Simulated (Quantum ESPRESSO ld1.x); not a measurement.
Results of a calculation; reference values are marked as such.
Question: Coherent X-ray form factor from a spherical all-electron density. Code: ld1.x of Quantum ESPRESSO 7.5. Model: scalar-relativistic Kohn-Sham, relativistic LDA (MacDonald-Vosko exchange, VWN5 correlation), spin-unpolarised, spherical densities, point nucleus.

| sin(theta)/lambda (1/angstrom) | f0 (electrons) |
|---|---|
| 0.05 | 63.882 |
| 0.1 | 63.529 |
| 0.15 | 62.948 |
| 0.2 | 62.152 |
| 0.25 | 61.156 |
| 0.3 | 59.977 |
| 0.4 | 57.162 |
| 0.5 | 53.891 |
| 0.6 | 50.354 |
| 0.8 | 43.133 |
| 1 | 36.468 |
| 1.25 | 29.550 |
| 1.5 | 24.284 |
| 2 | 17.726 |

The species is in the configuration that NIST lists as its ground one. Which atom or ion scatters so?

Answer: The neptunium ion Np29+, [Kr] 4d10 4f14 5s2 5p2. Extrapolating in s^2 from the first two rows gives f0(0) = 64.0, near the electron count 64; among species with that count, the fall with angle is slower the higher Z, and the table is that of Z = 93.

Run time: the calculation behind this needed 1.3 s (wall time) on one thread (processor not recorded).
